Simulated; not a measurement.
Compare A (`C#CN[SiH3]`) with its isomer B (`NC#C[SiH3]`).

Program: an electronic-structure code. Geometries: PBE0-D4/def2-TZVP. ΔE: electronic, gas phase. CBS: MP2 limit from def2 TZ/QZ plus the TZ coupled-cluster correction, frozen cores. Functionals use def2-TZVPP. B3LYP here is the variant with VWN-RPA as its local correlation; programs differ in this. One conformer a species, not always the lowest.

A:

```xyz
9

C    -1.2484    1.8805    0.7016
C    -0.9130    0.8869    0.1125
N    -0.4899   -0.2183   -0.5097
Si    1.0181   -1.0060   -0.1399
H    -1.5550    2.7587    1.2153
H    -1.1019   -0.5875   -1.2205
H     1.0819   -2.1676   -1.0605
H     2.1618   -0.0897   -0.3723
H     1.0464   -1.4570    1.2735
```

B:

```xyz
9

N     0.062    0.598    2.362
C     0.024    0.268    1.070
C    -0.044   -0.069   -0.093
Si   -0.139   -0.569   -1.825
H     0.924    0.404    2.847
H    -0.344    1.488    2.607
H     1.194   -1.037   -2.284
H    -0.558    0.587   -2.661
H    -1.118   -1.670   -2.024
```

Question: Which isomer does CCSD(T)/CBS put lower? Give the gap. (Estimate.)

Answer: Computed: A, by 6.1 kJ/mol.

Question: Give E(B) − E(A) in kJ/mol with CCSD/def2-TZVPP, PBE0-D4, B3LYP, r2SCAN-D4, BLYP-D4, MP2/def2-TZVPP, LDA (SPW92). (Best estimate.)

Answer: The calculation gave: CCSD/def2-TZVPP 6.5, PBE0-D4 -1.5, B3LYP 1.6, r2SCAN-D4 -2.5, BLYP-D4 2.6, MP2/def2-TZVPP 5.3, LDA (SPW92) -2.0. The order is the other way round with PBE0-D4, r2SCAN-D4, LDA (SPW92).

Question: Does the order hold for the free energy at 298.15 K (harmonic terms from PBE0-D4)? (Estimate.)

Answer: Computed: Yes: G(B) − G(A) = +5.1 kJ/mol, for one conformer each. Modes under 60 cm⁻¹, often nearly free rotors, make the harmonic entropy too high.

Largest T1 diagnostic: 0.013.

At CCSD(T), def2-SVP lies −4.1 kJ/mol from the extrapolated value and def2-TZVPP −1.2 kJ/mol. In def2-TZVPP, CCSD(T) changes the Hartree–Fock value by −3.8 kJ/mol (the triples alone add −1.6 kJ/mol) and MP2 changes it by −3.3 kJ/mol.

Wall times of runs on species here (9 atoms): BLYP-D4/def2-TZVPP single point (2 runs), 1.9 to 2.4 s each; CCSD(T)/def2-SVP single point (2 runs), 2.3 to 2.8 s each; PBE0-D4/def2-TZVPP single point (2 runs), 2.5 to 2.8 s each; PBE0-D4/def2-TZVP relaxation (2 runs), 18 to 21 s each; CCSD(T)/def2-TZVPP single point (2 runs), 44 to 71 s each; PBE0-D4/def2-TZVP vibrational analysis (2 runs), 92 s to 2 min each. They ran on 2 threads of AMD EPYC 7B13 or Arm Neoverse V1. The hosts were shared with other jobs. The program was a development build.
